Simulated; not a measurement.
Cl$_{3}$OTa (SMILES [O]=[Ta]([Cl])([Cl])[Cl]), singlet, geometry from GFN2-xTB (such geometries of metal compounds can be far from the true shape) (core potentials on Ta); B3LYP/def2-SV(P).

Starting point, a job that works:

Here is a job for the program.
Input:
```yaml
crystal:
  periodic: [false, false, false]
  atoms:
    - {symbol: Ta, position_ang: [0.15665099, 0.08849969, -0.15002696]}
    - {symbol: O, position_ang: [1.28874592, 0.72807464, -1.23425093]}
    - {symbol: Cl, position_ang: [1.08693711, -0.91589593, 1.59030402]}
    - {symbol: Cl, position_ang: [-1.17072286, -1.42716546, -1.06863054]}
    - {symbol: Cl, position_ang: [-1.19536069, 1.62040996, 0.70338389]}
basis:
  gaussian:
    orbitals: def2-SV_P_.json
hamiltonian:
  xc: b3lyp
```
The basis file holds def2-SV(P) in the JSON format of the Basis Set Exchange.

It converges to -1512.63845 Eh.

Edit:
```diff
   xc: b3lyp
+magnetization: {spin_polarized: true, initial_magnetization: 1}
```

### Question
What does the program do after this edit?

### Answer
initial_magnetization was given the multiplicity, not the unpaired electrons. The program stops before any SCF cycle: `Error: a molecule whose nuclei and cores have a total charge of 72 cannot have a net charge of 0 together with 1 unpaired electrons`.

Edit:
```diff
-    - {symbol: Cl, position_ang: [-1.17072286, -1.42716546, -1.06863054]}
+    - {symbol: Cl, position_ang: [-0.24156116, -0.36619985, -0.42560803]}
```

### Question
What does the program do after this edit?

### Answer
Two atoms were placed far too close. The run ends without an error, but with the wrong result: -1484.09532 Eh against -1512.63845 Eh for the correct input (28.54 Eh).

Edit:
```diff
   xc: b3lyp
+accuracy: tight
```

### Question
Predict the outcome of the edited job.

### Answer
accuracy has a value that isn't offered. The program stops before any SCF cycle: `Error: YAML parse error: error: line 14 column 1: unknown variant 'tight', expected one of low, medium, high`.

Edit:
Input:
```diff
   gaussian:
-    orbitals: def2-SV_P_.json
+    orbital: def2-SV_P_.json
 hamiltonian:
```

### Question
What does the program do after this edit?

### Answer
A key is misspelt. The program stops before any SCF cycle: `Error: YAML parse error: error: line 11 column 5: unknown field 'orbital', expected one of orbitals, fitting, final_grid, nuclear_model, ghost_atoms, point_charges, symmetry_tolerance_ang, pivot_positions_ang, initial_orbitals, maximum_overlap, occupation`.
